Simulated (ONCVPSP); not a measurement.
**Building the ONCV potential for Mo (LDA (Perdew-Wang 92), scalar-relativistic).**

ONCVPSP 4.0.1 was run on this input:

```
# ATOM AND REFERENCE CONFIGURATION
# atsym  z   nc   nv     iexc    psfile
  Mo 42.00    6    4  -001012      upf
#
#   n    l    f
    1    0    2.00
    2    0    2.00
    2    1    6.00
    3    0    2.00
    3    1    6.00
    3    2   10.00
    4    0    2.00
    4    1    6.00
    4    2    5.00
    5    0    1.00
#
# PSEUDOPOTENTIAL AND OPTIMIZATION
# lmax
    2
#
#   l,   rc,      ep,       ncon, nbas, qcut
    0    1.85    0.00    5    9    8.20
    1    1.70    0.00    5    8    7.40
    2    0.50    0.00    4    8   16.70
#
# LOCAL POTENTIAL
# lloc, lpopt,  rc(5),   dvloc0
    4    4    0.45    0.00
#
# VANDERBILT-KLEINMAN-BYLANDER PROJECTORs
# l, nproj, debl
    0    2    3.90
    1    2    3.40
    2    1    3.30
#
# MODEL CORE CHARGE
# icmod, fcfact, rcfact
    0    0.00    0.00
#
# LOG DERIVATIVE ANALYSIS
# epsh1, epsh2, depsh
   -4.00    5.00    0.02
#
# OUTPUT GRID
# rlmax, drl
    6.00    0.01
#
# TEST CONFIGURATIONS
# ncnf
    4
# nvcnf
#   n    l    f
    4
    4    0    2.00
    4    1    6.00
    4    2    5.00
    5    0    0.00
#
    4
    4    0    2.00
    4    1    6.00
    4    2    4.00
    5    0    0.00
#
    4
    4    0    2.00
    4    1    6.00
    4    2    3.00
    5    0    0.00
#
    4
    4    0    2.00
    4    1    5.00
    4    2    5.00
    5    0    1.00
#
```

Command:

```bash
oncvpsp.x < Mo.dat > Mo.out
```

Resulting log (shortened: citation, most of the input echo, consistency checks and plot data are left out):

```
[... start of the log left out ...]
    Residual kinetic energy error=  1.35D-04 Ha

    Energy error per electron        Cutoff
         Ha          eV             Ha
         0.01000     0.27211        9.31
         0.00100     0.02721       21.63
         0.00010     0.00272       28.50
         0.00001     0.00027       68.69

Calculating optimized projector #   1

 for l=   2

    Fraction of norm inside rc  0.027320
    Optimizing pswf for qcut=  16.71 a_B^-1,  ecut= 139.62 Ha
    Residual kinetic energy error=  9.03D-02 Ha

    Energy error per electron        Cutoff
         Ha          eV             Ha
         0.01000     0.27211      545.88
         0.00100     0.02721      958.00
         0.00010     0.00272     1074.85
         0.00001     0.00027     1538.49

Construct Vanderbilt / Kleinmman-Bylander projectors

B matrix Hermiticity error, ll=   0
   1   2    1.8964E-04

  Orthonormal projector coefficients  2.6516E+01  1.4697E+00

B matrix Hermiticity error, ll=   1
   1   2   -3.8391E-04

  Orthonormal projector coefficients  2.0704E+01  1.5518E+00
oncvpsp: lschvkbb ERROR   3   2 100
```

The run stopped because the bound-state solver with the separable projectors failed.

The run took about 1.8 s on one core of a shared server CPU.
